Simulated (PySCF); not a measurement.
Electron correlation in At⁺ (astatine, charge +1)

[Xe] 4f14 5d10 6s2 6p4, high-spin 3P determinant. Computed with PySCF 2.14 in aug-cc-pVDZ-PP with ECP60MDF (5s4p3d, 32 functions), with scalar relativity through the core potential. Frozen: 5s2 5p6 5d10; 6 electrons correlated.

MP2 pair energies summed by pair of shells (mhartree):

| pair | energy | share (%) |
| --- | --- | --- |
| 6p-6p | -25.69 | 50.1 |
| 6s-6p | -22.03 | 42.9 |
| 6s-6s | -3.60 | 7.0 |

Total MP2 correlation energy: -51.33 mhartree.

Same-spin part -13.22 and opposite-spin part -38.11 mhartree; SCS-MP2 scales them by 1/3 and 6/5 to -50.14 mhartree.

```tsv
level	correlation energy (mhartree)
CCSD	-62.15
(T)	-0.67
CCSD(T)	-62.82
```

Diagnostics: T1 = 0.0066, D1 = 0.0158, largest double amplitude 0.036.

Spin-orbit coupling is strong in this species (close to jj coupling), so the high-spin LS determinant is a model state, not a physical level.

Cost of the coupled-cluster step: 0.18 s of wall time on 1 thread of Intel(R) Xeon(R) Platinum 8375C CPU @ 2.90GHz (shared host), for 6 correlated electrons.

Spin-orbit coupling is strong in this species, so the high-spin LS determinant is a model state.
